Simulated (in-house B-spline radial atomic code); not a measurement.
Spin-orbit splittings of orbital energies (j = l + 1/2 less j = l - 1/2) and ratios of mean radii (lower j over upper j) along the 45-electron series, configuration [Kr] 4d9. Computed with a B-spline radial code for spherical atoms: Dirac-Hartree-Fock, average of the configuration, finite nuclei.

For ions that NIST doesn't list, the configuration is carried over from the isoelectronic series.

```json
{"ion": "Mt64+", "Z": "109", "splitting of 3p (eV)": "2298.69", "radius ratio of 3p": "0.82553", "splitting of 4p (eV)": "754.87", "radius ratio of 4p": "0.87209", "splitting of 2p (eV)": "9306.32", "radius ratio of 2p": "0.72202"}
{"ion": "Ds65+", "Z": "110", "splitting of 3p (eV)": "2423.99", "radius ratio of 3p": "0.82107", "splitting of 4p (eV)": "797.68", "radius ratio of 4p": "0.86879", "splitting of 2p (eV)": "9795.36", "radius ratio of 2p": "0.71517"}
{"ion": "Rg66+", "Z": "111", "splitting of 3p (eV)": "2556.09", "radius ratio of 3p": "0.81648", "splitting of 4p (eV)": "842.84", "radius ratio of 4p": "0.86538", "splitting of 2p (eV)": "10310.5", "radius ratio of 2p": "0.70814"}
{"ion": "Cn67+", "Z": "112", "splitting of 3p (eV)": "?", "radius ratio of 3p": "?", "splitting of 4p (eV)": "?", "radius ratio of 4p": "?", "splitting of 2p (eV)": "?", "radius ratio of 2p": "?"}
{"ion": "Fl69+", "Z": "114", "splitting of 3p (eV)": "2996.65", "radius ratio of 3p": "0.80196", "splitting of 4p (eV)": "993.5", "radius ratio of 4p": "0.85458", "splitting of 2p (eV)": "12027.1", "radius ratio of 2p": "0.68606"}
{"ion": "Mc70+", "Z": "115", "splitting of 3p (eV)": "?", "radius ratio of 3p": "?", "splitting of 4p (eV)": "?", "radius ratio of 4p": "?", "splitting of 2p (eV)": "?", "radius ratio of 2p": "?"}
{"ion": "Lv71+", "Z": "116", "splitting of 3p (eV)": "3332.24", "radius ratio of 3p": "0.7916", "splitting of 4p (eV)": "1108.29", "radius ratio of 4p": "0.84683", "splitting of 2p (eV)": "13334", "radius ratio of 2p": "0.67041"}
{"ion": "Ts72+", "Z": "117", "splitting of 3p (eV)": "3514.26", "radius ratio of 3p": "0.78619", "splitting of 4p (eV)": "1170.53", "radius ratio of 4p": "0.84277", "splitting of 2p (eV)": "14042.9", "radius ratio of 2p": "0.6623"}
{"ion": "Og73+", "Z": "118", "splitting of 3p (eV)": "3706.58", "radius ratio of 3p": "0.78063", "splitting of 4p (eV)": "1236.28", "radius ratio of 4p": "0.8386", "splitting of 2p (eV)": "14792.1", "radius ratio of 2p": "0.65397"}
```

Q: Fill in the row of Cn67+.

A: splitting of 3p (eV): 2695.24; radius ratio of 3p: 0.81177; splitting of 4p (eV): 890.41; radius ratio of 4p: 0.86188; splitting of 2p (eV): 10852.9; radius ratio of 2p: 0.70095.

Q: Fill in the row of Mc70+.

A: splitting of 3p (eV): 3159.97; radius ratio of 3p: 0.79685; splitting of 4p (eV): 1049.37; radius ratio of 4p: 0.85076; splitting of 2p (eV): 12663.1; radius ratio of 2p: 0.67833.

Q: With what power of Z does the column «splitting of 4p (eV)» change over this range?

A: A fit of the logarithm of its size against log Z from Z = 109 to 118 has slope 6.21. An unscreened hydrogenic electron would give 4 at low Z; screening makes the apparent power larger near the neutral end, and relativity raises it again at high Z.

Time and hardware: 9 timed runs behind this took 0.57 to 1.1 s of wall time each (median 0.71 s), on one thread (processor not recorded).
